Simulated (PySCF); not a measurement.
Predicted microwave data (PySCF 2.14.0, PBE0-D3(BJ)/def2-SVP geometry optimisation, gas phase) for one isomer of C7H5ClF4:

* Rotational constants: A = 1508, B = 331.1, C = 309.5 MHz
* Dipole components: |μa| = 0.68 D, |μb| = 0.27 D, |μc| = 0.39 D
* Inertial defect: -228.77 u·Å²
* κ: -0.96

Question: Which candidate fits, each taken in the one conformer that was computed?
A. `[CH2:1]=[CH:2][C@:3]([F:4])([Cl:5])[C:6]#[C:7][CH2:8][C:9]([F:10])([F:11])[F:12]` with C1–C2–C3–F4 -1°
B. `[F:1][C:2]([F:3])=[C:4]([F:5])[C@@H:6]1[CH2:7][C@:8]12[CH2:9][C@@:10]2([F:11])[Cl:12]` with C2–C4–C6–C7 -150°

Answer: A. It is C=C[C@](F)(Cl)C#CCC(F)(F)F, a near-prolate asymmetric top, point group C1. The candidates at the same level (rigid rotor, commonest isotopes):

```
                              SMILES  A (MHz)  B (MHz)  C (MHz)  μa (D)  μb (D)  μc (D)  Δ (u·Å²)  point group                        rotor
          C=C[C@](F)(Cl)C#CCC(F)(F)F     1508    331.1    309.5    0.68    0.27    0.39   -228.77           C1  near-prolate asymmetric top
FC(F)=C(F)[C@@H]1C[C@]12C[C@@]2(F)Cl     1831    381.6    358.8    0.13    1.02    0.63   -192.04           C1  near-prolate asymmetric top
```

`FC(F)=C(F)[C@@H]1C[C@]12C[C@@]2(F)Cl` has A 21 % too high. No structure here is proved a minimum.

Two timed runs behind this (PBE0-D3(BJ)/def2-SVP geometry optimisation; inputs of 17 atoms) needed 4.7 min of wall time each, on 1 to 2 threads of Intel Xeon at 2.5 GHz (where recorded). Some hosts were shared with other jobs.
